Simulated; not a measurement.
All-electron atom: the tantalum ion Ta25+ in [Kr] 4d10 4f2. Calculated with a radial shooting solver on a logarithmic mesh with Libxc functionals: scalar-relativistic Kohn-Sham, OLYP, spin-polarised, spherical densities, point nucleus; open shells are filled with parallel spins first (spin-orbit coupling, left out, can overturn this in heavy ions).

Local quantities along the radius. ELF = 1/(1 + alpha^2) is the electron localisation function; alpha = (tau - tau_W)/tau_unif compares the Pauli kinetic energy density with that of the uniform gas (summed over spins); r v_xc is r times the local exchange-correlation potential of spin up (hartree bohr); -r V(r) is the screened charge that the Kohn-Sham potential of spin up presents (atomic units); 4 pi r^2 rho is in e/bohr. tau is taken from the large components.

r (bohr)    ELF    alpha   r v_xc  -r V(r)  4 pi r^2 rho
0.001319  0.999  0.02471  -0.1258    72.47         11.07
0.001717  0.999  0.02685  -0.1497    72.30         16.31
0.002236  0.999  0.03015  -0.1805    72.08         23.61
0.002888  0.999  0.03509  -0.2169    71.80         33.07
0.003761  0.998  0.04314  -0.2610    71.44         45.46
0.004858  0.997  0.05593  -0.3096    70.98         59.66
0.006326  0.994  0.07885  -0.3640    70.39         75.24
0.008171  0.986   0.1202  -0.4179    69.66         88.82
0.01064   0.959   0.2062  -0.4688    68.72         97.88
0.01385   0.867   0.3922  -0.5059    67.55         99.18
0.0179    0.633   0.7607  -0.5200    66.16         93.90
0.0233    0.377    1.285  -0.5282    64.41         88.47
0.0301    0.349    1.366  -0.6051    62.43         93.10
0.0392    0.545   0.9141  -0.7313    60.04         111.8
0.05063   0.721   0.6214  -0.8510    57.33         131.2
0.06593   0.697   0.6594  -0.9319    54.13         131.2
0.08585   0.449    1.108  -0.9337    50.55         111.9
0.1109    0.371    1.303   -1.004    46.85         105.5
0.1444    0.627   0.7712   -1.169    42.91         119.7
0.1865    0.733   0.6034   -1.267    39.13         111.1
0.2429    0.404    1.215   -1.137    35.39         69.06
0.3138    0.268    1.654   -1.159    32.17         51.71
0.4086    0.709   0.6408   -1.367    29.39         60.24
0.532     0.769   0.5480   -1.397    27.41         44.26
0.6872    0.505   0.9894  -0.9783    26.18         15.73
0.8948    0.077    3.454  -0.5430    25.56         2.310
1.156     0.002    21.97  -0.8911    25.89        0.1431
1.505     0.000    312.8  -0.5998    25.60      0.002537

On this mesh the ELF has minima near r = 0.026, 0.098, 0.28 bohr, which separate the shells, and maxima near 0.058 (0.74), 0.19 (0.73), 0.46 (0.78).

The run behind this took 0.3 s (wall time) on one thread of Arm Neoverse N1. The host was shared with other jobs, which can slow a run.
